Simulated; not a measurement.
Start from `N=C(O)Cl` and change one atom or group to get `N=C(O)[NH][AlH2]`.

PBE0-D4/def2-TZVP geometries, multiplicity 1. Each molecule was computed in one conformer, which needn't be the lowest.

```tsv
property	`N=C(O)Cl`
HOMO energy (PBE/def2-TZVPP) / eV	-7.03
HOMO–LUMO gap (PBE0/def2-TZVPP) / eV	8.62
LUMO energy (ωB97M-V/def2-TZVPP) / eV	2.29
HOMO energy (PBE0/def2-TZVPP) / eV	-8.48
HOMO–LUMO gap (B3LYP/def2-TZVPP) / eV	8.10
LUMO energy (B3LYP/def2-TZVPP) / eV	-0.13
```

(1) What does the change do to each property? (An estimate is asked.)

Answers

(1) The calculation gave: 
```
                             property  `N=C(O)[NH][AlH2]`  shift
    HOMO energy (PBE/def2-TZVPP) / eV               -5.89   1.14
 HOMO–LUMO gap (PBE0/def2-TZVPP) / eV                5.70  -2.92
LUMO energy (ωB97M-V/def2-TZVPP) / eV                0.15  -2.14
   HOMO energy (PBE0/def2-TZVPP) / eV               -7.15   1.33
HOMO–LUMO gap (B3LYP/def2-TZVPP) / eV                5.26  -2.84
  LUMO energy (B3LYP/def2-TZVPP) / eV               -1.67  -1.54
```

With PBE0 the HOMO rises by 1.33 eV and the LUMO falls by 1.59 eV, so the gap narrows by about 2.92 eV. PBE moves the HOMO by 1.14 eV and ωB97M-V by 1.32 eV.

B3LYP here is the variant with VWN-RPA as its local correlation; programs differ in this.

Positive LUMOs are unbound, so they and the gaps depend on the basis.

Wall-clock times of runs on species here (6 to 10 atoms): PBE0-D4/def2-TZVPP single point (2 runs), 1.9 to 2 s each on 2 to 4 threads; B97M-V/def2-TZVPP single point, 6 s on 2 threads; PBE0-D4/def2-TZVP relaxation (2 runs), 19 to 20 s each on 2 to 4 threads; PBE0-D4/def2-TZVP vibrational analysis, 58 s on 2 threads. They ran on Arm Neoverse V1 or Arm Neoverse V2. The hosts were shared, so the times are rough. The program was a development build.
